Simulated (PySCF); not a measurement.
barium atom (Ba), singlet (core potentials on Ba).

The PySCF input:
```python
from pyscf import gto, scf, tdscf

mol = gto.Mole()
mol.atom = '''
    Ba    0.00000000    0.00000000    0.00000000
'''
mol.basis = 'def2-svpd'
mol.ecp = {'Ba': 'def2-svpd'}
mol.verbose = 3
mol.build()

mf = scf.RHF(mol)
mf.kernel()
td = mf.TDA()
td.nstates = 5
td.kernel()
td.analyze(verbose=3)
```

Problem. What is the computed total energy (HF/def2-SVPD, TDA (PySCF))?

Solution. -25.0709 Eh

Problem. What HOMO-LUMO gap does HF/def2-SVPD, TDA give?

Solution. 4.79 eV

Problem. Give the HOMO energy at the level HF/def2-SVPD, TDA.

Solution. -4.41 eV

Problem. Give the lowest excitation energy found at the level HF/def2-SVPD, TDA.

Solution. 1.72 eV

Problem. Estimate the excitation energies found that HF/def2-SVPD, TDA returns for this input.

Solution. 1.72, 1.72, 1.72, 1.72, 1.72 eV
